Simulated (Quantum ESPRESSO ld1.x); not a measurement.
Input file for ld1.x (Quantum ESPRESSO 7.5):

```
 &input
    atom='U',
    iswitch=1,
    rel=1,
    lsd=1,
    dft='PZ',
    config='[Kr] 4d10 4f9 5s0 5p0',
    verbosity='high',
    prefix='ld1',
    max_out_wfc=37,
    file_charge='ld1.rho',
 /
```

Standard output:

```
     Program LD1 v.7.5 starts

     --------------------------- All-electron run ----------------------------

     scalar relativistic calculation

     atomic number is 92.00
     dft =PZ   lsd =1 sic =0 latt =0  beta=0.20 tr2=1.0E-14
     Exchange-correlation= PZ
                           (   1   1   0   0   0   0   0)
     mesh =2141 r(mesh) =  99.30654 a.u. xmin = -8.00 dx = 0.00800
     1 Ry =  13.60569312 eV, c = 137.03599908

     n l     nl                  e(Ry)          e(Ha)          e(eV)
     1 0     1S 1( 1.00)   -8626.872588289   -4313.436294144-117374.5810474
     2 0     2S 1( 1.00)   -1692.896920592    -846.448460296 -23033.0359904
     2 1     2P 1( 3.00)   -1422.744427169    -711.372213584 -19357.4240685
     3 0     3S 1( 1.00)    -499.358540947    -249.679270474  -6794.1190665
     3 1     3P 1( 3.00)    -424.278746220    -212.139373110  -5772.6064197
     4 0     4S 1( 1.00)    -193.366388985     -96.683194492  -2630.8837488
     4 1     4P 1( 3.00)    -167.859142721     -83.929571361  -2283.8399838
     3 2     3D 1( 5.00)    -359.644414919    -179.822207459  -4893.2115428
     4 2     4D 1( 5.00)    -142.847315613     -71.423657807  -1943.5367397
     4 3     4F 1( 7.00)    -117.440176741     -58.720088370  -1597.8550050
     5 0     5S 1( 0.00)     -99.490388211     -49.745194105  -1353.6356907
     5 1     5P 1( 0.00)     -89.280954558     -44.640477279  -1214.7292694
     1 0     1S 2( 1.00)   -8626.873910847   -4313.436955423-117374.5990417
     2 0     2S 2( 1.00)   -1692.864600097    -846.432300048 -23032.5962477
     2 1     2P 2( 3.00)   -1422.715763441    -711.357881720 -19357.0340786
     3 0     3S 2( 1.00)    -498.840561501    -249.420280751  -6787.0715971
     3 1     3P 2( 3.00)    -423.735703620    -211.867851810  -5765.2179487
     4 0     4S 2( 1.00)    -192.643595906     -96.321797953  -2621.0496480
     4 1     4P 2( 3.00)    -167.185372028     -83.592686014  -2274.6728665
     3 2     3D 2( 5.00)    -359.212872158    -179.606436079  -4887.3401044
     4 2     4D 2( 5.00)    -142.183734170     -71.091867085  -1934.5082542
     4 3     4F 2( 2.00)    -116.680669072     -58.340334536  -1587.5213768
     5 0     5S 2( 0.00)     -99.158947833     -49.579473916  -1349.1262146
     5 1     5P 2( 0.00)     -88.988027527     -44.494013763  -1210.7437941

     final scf error:  9.3E-15 reached in  31 iterations

     Etot =  -54450.675533 Ry,  -27225.337766 Ha, -740839.181636 eV
     Total magnetization:    5.00 Bohr mag.

     Ekin =   64340.063696 Ry,   32170.031848 Ha,  875391.162166 eV
     Encl = -132514.741893 Ry,  -66257.370947 Ha,-1802954.912469 eV
     Eh   =   14532.534899 Ry,    7266.267450 Ha,  197725.210138 eV
     Exc  =    -808.532235 Ry,    -404.266118 Ha,  -11000.641470 eV

     normalization and overlap integrals

     s(1S/1S) =  1.000000  <r> =   0.0136  <r2> =    0.0003  r(max) =   0.0081
     s(1S/2S) = -0.054197
     s(1S/3S) = -0.023738
     s(1S/4S) = -0.012433
     s(1S/5S) = -0.007359
     s(2S/2S) =  1.000000  <r> =   0.0573  <r2> =    0.0039  r(max) =   0.0481
     s(2S/3S) = -0.015642
     s(2S/4S) = -0.007780
     s(2S/5S) = -0.004541
     s(2P/2P) =  1.000000  <r> =   0.0534  <r2> =    0.0035  r(max) =   0.0413
     s(2P/3P) = -0.011788
     s(2P/4P) = -0.005650
     s(2P/5P) = -0.003320
     s(3S/3S) =  1.000000  <r> =   0.1475  <r2> =    0.0249  r(max) =   0.1362
     s(3S/4S) = -0.005790
     s(3S/5S) = -0.003224
     s(3P/3P) =  1.000000  <r> =   0.1516  <r2> =    0.0267  r(max) =   0.1395
     s(3P/4P) = -0.004806
     s(3P/5P) = -0.002687
     s(4S/4S) =  1.000000  <r> =   0.3118  <r2> =    0.1095  r(max) =   0.3007
     s(4S/5S) = -0.002432
     s(4P/4P) =  1.000000  <r> =   0.3322  <r2> =    0.1250  r(max) =   0.3180
     s(4P/5P) = -0.002095
     s(3D/3D) =  1.000000  <r> =   0.1378  <r2> =    0.0222  r(max) =   0.1133
     s(3D/4D) = -0.003588
     s(4D/4D) =  1.000000  <r> =   0.3378  <r2> =    0.1307  r(max) =   0.3180
     s(4F/4F) =  1.000000  <r> =   0.3202  <r2> =    0.1175  r(max) =   0.2688
     s(5S/5S) =  1.000000  <r> =   0.5740  <r2> =    0.3672  r(max) =   0.5748
     s(5P/5P) =  1.000000  <r> =   0.6134  <r2> =    0.4208  r(max) =   0.6177
     s(1S/1S) =  1.000000  <r> =   0.0136  <r2> =    0.0003  r(max) =   0.0081
     s(1S/2S) = -0.054199
     s(1S/3S) = -0.023755
     s(1S/4S) = -0.012413
     s(1S/5S) = -0.007338
     s(2S/2S) =  1.000000  <r> =   0.0573  <r2> =    0.0039  r(max) =   0.0481
     s(2S/3S) = -0.015654
     s(2S/4S) = -0.007767
     s(2S/5S) = -0.004528
     s(2P/2P) =  1.000000  <r> =   0.0534  <r2> =    0.0035  r(max) =   0.0413
     s(2P/3P) = -0.011798
     s(2P/4P) = -0.005638
     s(2P/5P) = -0.003309
     s(3S/3S) =  1.000000  <r> =   0.1474  <r2> =    0.0249  r(max) =   0.1362
     s(3S/4S) = -0.005786
     s(3S/5S) = -0.003219
     s(3P/3P) =  1.000000  <r> =   0.1515  <r2> =    0.0266  r(max) =   0.1395
     s(3P/4P) = -0.004801
     s(3P/5P) = -0.002683
     s(4S/4S) =  1.000000  <r> =   0.3120  <r2> =    0.1097  r(max) =   0.3007
     s(4S/5S) = -0.002422
     s(4P/4P) =  1.000000  <r> =   0.3326  <r2> =    0.1253  r(max) =   0.3180
     s(4P/5P) = -0.002085
     s(3D/3D) =  1.000000  <r> =   0.1376  <r2> =    0.0221  r(max) =   0.1133
     s(3D/4D) = -0.003582
     s(4D/4D) =  1.000000  <r> =   0.3384  <r2> =    0.1311  r(max) =   0.3180
     s(4F/4F) =  1.000000  <r> =   0.3211  <r2> =    0.1181  r(max) =   0.2688
     s(5S/5S) =  1.000000  <r> =   0.5752  <r2> =    0.3687  r(max) =   0.5748
     s(5P/5P) =  1.000000  <r> =   0.6148  <r2> =    0.4227  r(max) =   0.6177

     ------------------------ End of All-electron run ------------------------
```

Run on one thread of a shared host, so times are rough (Intel(R) Xeon(R) Processor @ 2.60GHz): 0.79 s of CPU time, 0.82 s wall, 31 iterations on 2141 mesh points.
